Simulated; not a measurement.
C$_{3}$H$_{9}$O$_{3}$Si, charge -1, singlet, at a GFN2-xTB geometry (a state made from the parent by changing its charge) (a gas-phase anion, which may not be bound at this level); R2SCAN/STO-3G.

The program was given this input:
Input:
```yaml
crystal:
  periodic: [false, false, false]
  atoms:
    - {symbol: C, position_ang: [2.31898945, -0.90137302, 0.32060988]}
    - {symbol: O, position_ang: [1.51693698, 0.20920580, 0.44622193]}
    - {symbol: Si, position_ang: [0.01065240, 0.18926801, -0.30009371]}
    - {symbol: C, position_ang: [-0.40560003, 2.05661471, -0.22009697]}
    - {symbol: O, position_ang: [-0.10668138, -0.51520032, -1.66591919]}
    - {symbol: O, position_ang: [-0.94104162, -0.49697981, 0.93385492]}
    - {symbol: C, position_ang: [-2.26497777, -0.73751790, 0.65520714]}
    - {symbol: H, position_ang: [1.98635716, -1.71383252, 0.98176585]}
    - {symbol: H, position_ang: [2.30383071, -1.28254932, -0.70646540]}
    - {symbol: H, position_ang: [3.34988408, -0.63293140, 0.58827240]}
    - {symbol: H, position_ang: [-1.46303912, 2.19486704, -0.43791810]}
    - {symbol: H, position_ang: [0.15301847, 2.61444491, -0.96550509]}
    - {symbol: H, position_ang: [-0.20419537, 2.49973123, 0.75055198]}
    - {symbol: H, position_ang: [-2.69515271, -1.36139720, 1.44976342]}
    - {symbol: H, position_ang: [-2.84108961, 0.19940649, 0.59997268]}
    - {symbol: H, position_ang: [-2.38292874, -1.25003942, -0.30670752]}
basis:
  gaussian:
    orbitals: STO-3G
    nuclear_model: gaussian
hamiltonian:
  xc: r2scan
total_charge: -1
```

The log (banner, timings and long lists left out):

```
Functional definition: r2SCAN
658 factors; integrals over basis functions are off by at most 3.3e-5 eV
mean field evaluation 1: about -17048.2177 eV, gradient 3.9e1 eV
mean field evaluation 2: about -16976.2533 eV, gradient 1.7e2 eV
mean field evaluation 4: about -17053.8955 eV, gradient 8.9e0 eV
mean field evaluation 8: about -17053.9746 eV, gradient 2.1e-1 eV
mean field evaluation 16: about -17053.9748 eV, gradient 1.2e-5 eV
mean field -17053.97481701 eV, -626.7220149256 hartree, gradient 1.2e-5 eV, S^2 0.000000; 0 other end points of the search recorded, 0 dependent functions left out
reference -17053.97482454 eV, -626.7220152026 hartree; 33, 33 occupied and 15, 15 virtual orbitals, 658 factors
Total energy: -17053.97482454 eV, -626.7220152026 hartree
```
